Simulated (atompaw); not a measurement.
# Scattering properties, PAW (atompaw) potential for La (Z = 57)

lanthanum (La), PAW, made with atompaw 4.2.0.5 (PBEsol, scalar-relativistic). Core [Xe], reference 4f0 5d1.5 6s1.5 6p0. Waves: 6s (bound): rc 3.00 bohr; 6s channel at 0.85 Ry: rc 3.00 bohr; 6p (bound, empty): rc 3.00 bohr; 6p channel at 1.95 Ry: rc 3.00 bohr; 5d (bound): rc 3.00 bohr; 5d channel at 0.2 Ry: rc 3.00 bohr; 4f (bound, empty): rc 1.85 bohr; 4f channel at 2.8 Ry: rc 1.85 bohr. Local part: vpsmatchnc scheme with l = 4 at 0 Ry, radius 2.20 bohr. Core correction: smooth core density matched at 2.50 bohr. Augmentation charge: sinc compensation charge, radius 2.35 bohr; PAW radius 3.00 bohr; waves and projectors: custom polynom2 7 10 vanderbiltortho.

The phase is arctan(r·u′/u) with u = r·R(r), unwrapped; energies in Ry, scanned from -2 to 5 Ry. A pole is an energy at which the radial function vanishes at the test radius. The pseudo phase is shifted by a multiple of π to meet the all-electron one at the reference energy, and phase errors are pseudo minus all-electron; the curves can meet again beyond the range given. Levels narrower than the energy grid can be missing from the lists of poles. n/a: not evaluated, since a narrow level or a reset projector energy made the automatic matching unsafe.

```json
{"channel": "s", "radius (bohr)": "3.00", "reference energy (Ry)": "-0.25", "poles, all-electron": "2.98", "poles, pseudo": "2.96", "unbroken range about the reference energy with phases within 0.05 rad": "n/a", "phase error 1 Ry above the reference energy (rad)": "n/a"}
{"channel": "p", "radius (bohr)": "3.00", "reference energy (Ry)": "-0.09", "poles, all-electron": "-1.34, 4.20", "poles, pseudo": "-1.82, 0.68, 4.59", "unbroken range about the reference energy with phases within 0.05 rad": "-1.1 to 0.4", "phase error 1 Ry above the reference energy (rad)": "-3.014"}
{"channel": "d", "radius (bohr)": "3.00", "reference energy (Ry)": "-0.19", "poles, all-electron": "0.70", "poles, pseudo": "0.70, 3.62", "unbroken range about the reference energy with phases within 0.05 rad": "below 2.2", "phase error 1 Ry above the reference energy (rad)": "-0.000"}
{"channel": "f", "radius (bohr)": "3.00", "reference energy (Ry)": "-0.26", "poles, all-electron": "-0.19, 3.31", "poles, pseudo": "-0.19, 3.31", "unbroken range about the reference energy with phases within 0.05 rad": "the whole range", "phase error 1 Ry above the reference energy (rad)": "+0.004"}
```

Note: ghost states, extra bound levels that the all-electron valence spectrum of the same l lacks: s at -114.0 eV, p at -29.4 eV, s at -15.1 eV. A true bound ghost makes a file unfit for plane-wave use.

Phases in the d channel:

```json
{"E (Ry)": "-2.00", "all-electron": "1.305", "pseudo": "1.304"}
{"E (Ry)": "-1.52", "all-electron": "1.248", "pseudo": "1.247"}
{"E (Ry)": "-1.04", "all-electron": "1.129", "pseudo": "1.129"}
{"E (Ry)": "-0.56", "all-electron": "0.711", "pseudo": "0.711"}
{"E (Ry)": "-0.08", "all-electron": "-0.960", "pseudo": "-0.960"}
{"E (Ry)": "0.40", "all-electron": "-1.467", "pseudo": "-1.467"}
{"E (Ry)": "0.88", "all-electron": "-1.614", "pseudo": "-1.615"}
{"E (Ry)": "1.36", "all-electron": "-1.706", "pseudo": "-1.709"}
{"E (Ry)": "1.84", "all-electron": "-1.802", "pseudo": "-1.814"}
{"E (Ry)": "2.32", "all-electron": "-1.954", "pseudo": "-2.035"}
{"E (Ry)": "2.80", "all-electron": "-2.345", "pseudo": "-3.374"}
{"E (Ry)": "3.28", "all-electron": "-3.562", "pseudo": "-4.532"}
{"E (Ry)": "3.76", "all-electron": "-4.272", "pseudo": "-4.770"}
{"E (Ry)": "4.24", "all-electron": "-4.481", "pseudo": "-4.985"}
{"E (Ry)": "4.72", "all-electron": "-4.576", "pseudo": "-5.622"}
```

Cost: the atompaw run behind this took 6.6 s of wall time on one thread (processor not recorded).
